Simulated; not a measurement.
Rn XXIX, 58 electrons, occupied as [Kr] 4d10 4f12.

Calculated with a radial shooting solver on a logarithmic mesh with Libxc functionals: non-relativistic Kohn-Sham, PBE, spin-polarised, spherical densities, point nucleus; open shells are filled with parallel spins first (spin-orbit coupling, left out, can overturn this in heavy ions); relativity is left out, which matters for an element this heavy.

Energy parts (hartree):
total: -21520.6524
kinetic: 21517.0784
electron-nucleus: -49366.1489
Hartree: 6688.6225
exchange-correlation: -360.2044

Orbitals (lengths in bohr, moments of r in powers of bohr; r(max) is where P^2 peaks):
orbital  occ.  eigenvalue (hartree)      <r^2>       <r^4>   r(max)
1s down     1             -3237.067  0.0004134   4.304e-07  0.01168
1s up       1             -3237.067  0.0004134   4.304e-07  0.01168
2s up       1             -576.7210   0.006382  0.00006811  0.06330
2s down     1             -576.7150   0.006381  0.00006810  0.06330
2p up       3             -557.5987   0.004694  0.00004239  0.04903
2p down     3             -557.5953   0.004694  0.00004238  0.04903
3s up       1             -162.7100    0.03878    0.002227   0.1718
3s down     1             -162.6048    0.03876    0.002225   0.1717
3p up       3             -153.5185    0.03550    0.001946   0.1612
3p down     3             -153.4236    0.03548    0.001943   0.1611
3d up       5             -136.3821    0.02704    0.001261   0.1260
3d down     5             -136.3149    0.02701    0.001258   0.1260
4s up       1             -59.11338     0.1727     0.04198   0.3750
4s down     1             -59.00380     0.1729     0.04207   0.3751
4p up       3             -54.96205     0.1735     0.04320   0.3720
4p down     3             -54.85208     0.1737     0.04330   0.3721
4d up       5             -47.28429     0.1723     0.04469   0.3595
4d down     5             -47.17107     0.1726     0.04485   0.3597
4f up       7             -36.83418     0.1604     0.04347   0.3066
4f down     5             -36.70609     0.1609     0.04379   0.3069

The highest occupied level is 4f down at -998.82 eV. Summed over all electrons, <r^2> = 5.642 bohr^2, which gives a Langevin (diamagnetic) susceptibility term of -4.47 x 10^-6 cm^3/mol. The spin density at the nucleus is -2.312 e/bohr^3 (1s 0.008, 2s -0.750, 3s -4.195, 4s 2.625). Virial ratio -V/T = 2.00017.

Run time: the calculation behind this took 0.18 s (wall time) on one thread (processor not recorded).
